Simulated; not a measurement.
Method: scalar-relativistic Kohn-Sham, LDA (Slater exchange, Perdew-Wang correlation), spin-polarised, spherical densities, finite nucleus; open shells are filled with parallel spins first (spin-orbit coupling, left out, can overturn this in heavy ions); Fermi nuclear charge, rms radius of each element as measured or else 0.836 A^(1/3) + 0.57 fm; computed with a radial shooting solver on a logarithmic mesh with Libxc functionals. Response by self-consistent Sternheimer equations with the Hartree and adiabatic LDA kernel, the relativistic mass of each level held fixed and spin-orbit coupling left out. For heavy and open-shell atoms this level of theory can miss by tens of per cent. Rank Sn+, Th, As, F+, Zn+, Dy3+, Bh3+ (NIST ground configurations) by static dipole polarisability, largest first.

Answer. Th 142.9, As 33.23, Sn+ 25.99, Zn+ 16.03, Bh3+ 10.63, Dy3+ 5.410, F+ 1.889 bohr^3.

Timing: 7 timed runs behind this needed 0.23 to 1.9 s of wall time each (median 1 s), on one thread (processor not recorded).
